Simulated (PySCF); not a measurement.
**Finite-field polarisability of As⁻ (arsenic, charge -1)**

[Ar] 3d10 4s2 4p4, high-spin 3P determinant. Calculation: PySCF 2.14, in dyall-av2z (16s12p8d, 92 functions); the non-relativistic Hamiltonian (point nucleus). Frozen: [Ar] 3d10. Energy changes in a uniform field (μhartree):

```csv
axis,F (au),HF,MP2,CCSD,CCSD(T)
x,0.002,-101.796,-104.177,-105.411,-106.313
x,0.004,-407.426,-416.959,-421.908,-425.521
y,0.0015,-98.930,-103.335,-108.184,-109.688
y,0.003,-396.139,-413.226,-432.864,-438.771
```

By symmetry the remaining axis equals x.

Question: Derive α along x at CCSD(T) from the two fields.

Answer: With ΔE = −αF²/2 − γF⁴/24, α = −(16 ΔE(F) − ΔE(2F))/(6F²) = 53.15 bohr³.

Question: And the mean polarisability at each level?

Answer: The components xx, yy, zz at CCSD(T) are 53.15, 97.50, 53.15, the third axis being equal by symmetry to one of the two computed. Means: HF 63.23, MP2 65.34, CCSD 67.18, CCSD(T) 67.93 bohr³.

The polarisability of an anion needs two sets of diffuse s and p functions; this basis lacks them, so these values show the method and not the converged property.

A double-zeta set is small for polarisabilities.
